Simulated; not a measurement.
Cf97+, 1 electrons, occupied as 1s1 (the NIST ground configuration). Calculated with a radial shooting solver on a logarithmic mesh with Libxc functionals: Dirac Kohn-Sham, LDA (Slater exchange, Perdew-Wang correlation), spin-unpolarised, spherical densities, point nucleus.

Normalised radial functions P(r) = r R(r) (large component), r in bohr:

r	1s1/2
0.001063	3.4824
0.001142	3.6338
0.001227	3.7895
0.001319	3.9495
0.001429	4.1319
0.001535	4.2999
0.00165	4.4714
0.001773	4.6457
0.001905	4.8225
0.002048	5.0012
0.0022	5.1812
0.002365	5.3616
0.002541	5.5417
0.002753	5.7401
0.002958	5.9161
0.003179	6.0883
0.003417	6.2554
0.003672	6.4160
0.003946	6.5684
0.00424	6.7111
0.004557	6.8421
0.004897	6.9595
0.005305	7.0717
0.005701	7.1539
0.006127	7.2162
0.006584	7.2564
0.007075	7.2725
0.007604	7.2626
0.008171	7.2248
0.008781	7.1574
0.009437	7.0592
0.01022	6.9126
0.01099	6.7464
0.01181	6.5476
0.01269	6.3168
0.01363	6.0550
0.01465	5.7641
0.01575	5.4465
0.01692	5.1055
0.01819	4.7450
0.0197	4.3271
0.02117	3.9408
0.02275	3.5507
0.02445	3.1626
0.02628	2.7822
0.02824	2.4151
0.03035	2.0667
0.03261	1.7415
0.03505	1.4435
0.03796	1.1475
0.0408	0.9147
0.04384	0.7142
0.04712	0.5454
0.05063	0.4067

1s1/2: eigenvalue -152670 eV, 0 radial nodes, <r> = 0.0123 bohr, 90 % of the charge inside 0.0229 bohr.

Cost: the run behind this took 0.02 s (wall time) on one thread (processor not recorded).
